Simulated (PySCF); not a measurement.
Cartesian coordinates in Å; atom numbers follow the order of the lines, from 1:
```xyz
19

C     2.4914   -0.4474   -0.2382
C     1.3728    0.4384    0.2976
C    -0.0131   -0.0579   -0.1370
C    -0.2679   -1.4038    0.4825
O    -0.4697   -2.4269   -0.1075
C    -1.1102    0.9157    0.3148
C    -2.4843    0.5108   -0.2051
H     2.3781   -1.4696    0.1167
H     3.4596   -0.0739    0.0876
H     2.4776   -0.4629   -1.3256
H     1.4171    0.4670    1.3891
H     1.5091    1.4590   -0.0671
H    -0.0402   -0.1599   -1.2260
H    -0.2544   -1.3780    1.5926
H    -1.1274    0.9550    1.4066
H    -0.8635    1.9152   -0.0498
H    -2.7533   -0.4815    0.1498
H    -2.4916    0.4946   -1.2926
H    -3.2401    1.2155    0.1340
```

Geometry: GFN2-xTB; GIAO absolute shieldings from PySCF 2.14.0 with density-fitted response routines, gas phase, non-relativistic, averaged over equivalent atoms.

At PBE0/pcseg-1 (158 basis functions, 42 s wall time on 1 thread of an Intel Xeon Platinum 8175M, shared host):
```json
{"atoms": "C4", "σ (ppm)": "-13.9"}
{"atoms": "C3", "σ (ppm)": "132.5"}
{"atoms": "C2/C6", "σ (ppm)": "166.9"}
{"atoms": "C1/C7", "σ (ppm)": "180.6"}
{"atoms": "O5", "σ (ppm)": "-337.8"}
{"atoms": "H14", "σ (ppm)": "22.30"}
{"atoms": "H11/H15", "σ (ppm)": "30.23"}
{"atoms": "H13", "σ (ppm)": "30.24"}
{"atoms": "H12/H16", "σ (ppm)": "30.40"}
{"atoms": "H8/H9/H10/H17/H18/H19", "σ (ppm)": "30.88"}
```

Task: Estimate the result of repeating the calculation with BHandHLYP/6-311G**.

Result: 
| atoms | σ at BHandHLYP/6-311G** | change |
| --- | --- | --- |
| C4 | -19.7 | -5.8 |
| C3 | 130.6 | -1.9 |
| C2/C6 | 161.6 | -5.3 |
| C1/C7 | 174.9 | -5.7 |
| O5 | -370.6 | -32.8 |
| H14 | 22.74 | +0.44 |
| H11/H15 | 30.67 | +0.44 |
| H13 | 30.38 | +0.14 |
| H12/H16 | 30.81 | +0.41 |
| H8/H9/H10/H17/H18/H19 | 31.33 | +0.45 |

The largest change is at O5 (aldehyde oxygen). Cost: 198 basis functions, 79 s wall time on 1 thread of an Intel Xeon Platinum 8175M, shared host. The order of the carbon signals is the same at both levels.
